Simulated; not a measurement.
Program: an electronic-structure code.

The input (input.yaml):

```yaml
crystal:
  periodic: [false, false, false]
  atoms:
    - { symbol: Ga, position_ang: [0.383348, 0.101306, -0.061733] }
    - { symbol: O, position_ang: [0.626948, -0.309507, 1.681559] }
    - { symbol: H, position_ang: [-0.199145, -0.564689, 2.129595] }
    - { symbol: H, position_ang: [1.641165, 0.512675, -0.884704] }
    - { symbol: "N", position_ang: [-1.304062, -0.016971, -0.751419] }
    - { symbol: H, position_ang: [-2.141006, -0.243204, -0.212149] }
    - { symbol: H, position_ang: [-1.534449, 0.238991, -1.712749] }
basis:
  gaussian: { orbitals: def2-SVP }
hamiltonian:
  xc: pbe
neb:
  order_check: false
  images: 7
  f_tol: 0.03
  max_iterations: 8
  final_atoms:
    - { symbol: Ga, position_ang: [-0.04276927, -1.2594912, -0.65840762] }
    - { symbol: O, position_ang: [0.76073885, 0.45508331, 0.94937477] }
    - { symbol: H, position_ang: [0.70831556, -0.06750934, 1.77472777] }
    - { symbol: H, position_ang: [1.71428869, 0.42213707, 0.73409223] }
    - { symbol: "N", position_ang: [-1.58159808, -0.18231626, -0.81953401] }
    - { symbol: H, position_ang: [-2.39396362, -0.38807895, -1.41113335] }
    - { symbol: H, position_ang: [-1.69221313, 0.73877636, -0.38071979] }
  initial_path: idpp
  optimiser: quickmin
```

Command:

```bash
$ dft run input.yaml --threads 1 --pin off --max-ram 2048MiB --backend cpu --events-out ev --progress --plain --runs-dir out
```

Question: What happens when this is run?

Answer: The input was rejected before any iteration.

```
Error: YAML parse error: error: line 29 column 14: unknown variant `quickmin`, expected one of quadratic_models, fire, lbfgs
  --> <input>:29:14
   |
27 |     - { symbol: H, position_ang: [-1.69221313, 0.73877636, -0.38071979] }
28 |   initial_path: idpp
29 |   optimiser: quickmin
   |              ^ unknown variant `quickmin`, expected one of quadratic_models, fire, lbfgs
```

Timing: the PBE/def2-SVP path search behind this (7 atoms in its input) lasted 0.02 s of wall time on one thread of Arm Neoverse V2. The host was shared with other jobs. The program was a development build.
